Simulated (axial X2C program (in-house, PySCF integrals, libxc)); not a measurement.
**LvC: from the spin-free to the two-component result**

Computed with an axial X2C code built on PySCF integrals. Spin-free means the one-electron spin-free X2C Hamiltonian; two-component (2c) means X2C with spin–orbit coupling and atomic mean-field two-electron Coulomb and Gaunt terms, so the difference of the two also holds small scalar two-electron terms. Basis: Lv dyall-cv3z [14s16p11d8f1g], C dyall-v3z [7s6p2d1f] (cores contracted in-house); Gaussian nuclei, density fitting, unrestricted open shells. Masses: Lv 293 u (mass number), C 12.000 u.

Spin-free state: M_S = 0, Λ = 0 (closed shell); fragments Lv + C.

```tsv
level	Re (Å)	ωe (cm⁻¹)	De (eV)	μ (D)
PBE0	2.077	757.5	3.558	-3.25
r2SCAN	2.097	731.7	3.542	-3.17
```

Dipoles are positive if C is the positive end.

Two-component determinant lowest at the distance of the search:

Ω = 0 (closed shell); fragments Lv + C.

| level | Re (Å) | ωe (cm⁻¹) | De (eV) | μ (D) |
| --- | --- | --- | --- | --- |
| PBE0 | 2.198 | 563.2 | 1.894 | -4.33 |
| r2SCAN | 2.201 | 555.7 | 1.799 | -4.01 |

Problem. From the two tables, how do the constants change at the PBE0 level (2c against spin-free)?

Solution. At the PBE0 level Re increases by 0.121 Å and ωe goes down by 194.3 cm⁻¹; De is not compared, since the atomic limits differ or miss part of their spin–orbit lowering.

The state is one determinant whose occupation by symmetry is held fixed; it was picked as the lowest of a PBE0 search that is not exhaustive. Closed shells are restricted here (equal orbitals for both partners); the stretched side of such a curve lies too high. Dissociation energies refer to the lowest single-determinant-based atoms at the same level and basis. A 2c atom that is not at its ground J level misses part of its spin–orbit lowering, and De is too large by that part (0.04 eV or less for light atoms). This holds for PBE0, r2SCAN. Without a current term, density functionals place determinants with orbital angular momentum somewhat too high.

Run times: 4 timed runs behind this (inputs of 2 atoms) took 7.9 to 13 s of wall time each, on one thread of Arm Neoverse N1. The hosts were shared with other jobs.
